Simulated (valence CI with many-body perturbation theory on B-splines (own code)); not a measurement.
The numbers below are computed, except where a source is named.
**Level structure of Cm XXVI**

Level of theory: valence CI with perturbative core correlation (CI+MBPT): three valence electrons over a frozen Dirac-Fock core [Xe] 4f14, radial functions for each j: 7 s, 7 p, 8 d, 6 f, 4 g, 1 h, with the one-electron correlation potential Σ1, the two-electron term Σ2, the three-electron term Σ3, Breit, model QED; selected CI, second order for the rest, scaled by the run's own slope (own B-spline code, finite nucleus).

No measured levels were compared; by estimate terms of the open shell hold to 2 to 4 % of their energy, and close levels can change places. Only levels of the ground parity were solved; by the run's estimate the other parity begins above the list, which can be wrong where configurations are misplaced.

Levels 1 to 19 of 19, with energies above the lowest level, (5d3/2^3) J=3/2. "Leading %" is the weight of the configuration and term that name the level; weights of strongly mixed levels are sums over their largest components and can fall short, so below about 35 % the name and the second component can differ from the true leading terms, or belong to a minority configuration. In the jj column 3d3/2^4 stands for four electrons in 3d with j = 3/2.

```tsv
No.	Configuration	Term	J	E (cm⁻¹)	Leading %	Second component	Leading jj	g
1	5d3	4F	3/2	0	47	38 % 5d3 2D	5d3/2^3 (98 %)	0.713
2	5d3	4F	5/2	99482	83	15 % 5d3 2D	5d3/2^2 5d5/2 (99 %)	1.058
3	5d3	4P	3/2	110630	39	31 % 5d3 4F	5d3/2^2 5d5/2 (98 %)	1.191
4	5d3	2G	7/2	119440	48	34 % 5d3 4F	5d3/2^2 5d5/2 (96 %)	1.050
5	5d3	2H	9/2	120610	46	42 % 5d3 2G	5d3/2^2 5d5/2 (99 %)	1.044
6	5d3	4P	1/2	120810	59	41 % 5d3 2P	5d3/2^2 5d5/2 (100 %)	1.839
7	5d3	2D	5/2	162770	41	36 % 5d3 4P	5d3/2^2 5d5/2 (94 %)	1.266
8	5d3	4F	7/2	217000	65	33 % 5d3 2G	5d3/2 5d5/2^2 (98 %)	1.120
9	5d3	4F	9/2	226300	51	41 % 5d3 2H	5d3/2 5d5/2^2 (98 %)	1.140
10	5d3	4P	3/2	234170	41	38 % 5d3 2D	5d3/2 5d5/2^2 (99 %)	1.124
11	5d3	2P	1/2	239600	58	41 % 5d3 4P	5d3/2 5d5/2^2 (100 %)	1.493
12	5d3	4P	5/2	242380	39	36 % 5d3 2D	5d3/2 5d5/2^2 (94 %)	1.286
13	5d3	2H	11/2	244970	100		5d3/2 5d5/2^2 (100 %)	1.089
14	5d3	2D	5/2	258480	46	40 % 5d3 2F	5d3/2 5d5/2^2 (98 %)	1.098
15	5d3	2F	7/2	260520	79	19 % 5d3 2G	5d3/2 5d5/2^2 (98 %)	1.094
16	5d3	2D	3/2	296440	77	18 % 5d3 2P	5d3/2 5d5/2^2 (94 %)	0.901
17	5d3	2G	9/2	343080	51	36 % 5d3 4F	5d5/2^3 (98 %)	1.163
18	5d3	2D	3/2	367620	46	39 % 5d3 2P	5d5/2^3 (95 %)	1.126
19	5d3	2D	5/2	387750	61	22 % 5d3 2F	5d5/2^3 (96 %)	1.169
```

The ionisation energy to 5d2 3F_2 of the next ion comes out as 690.54 eV (NIST: 689 ± 4 eV (theoretical)). All 19 levels together are meant to be complete up to 403260 cm⁻¹.

Timing: the run behind this needed 62 s (wall time) on one thread of Arm Neoverse V1. The host was shared, so the time is rough.
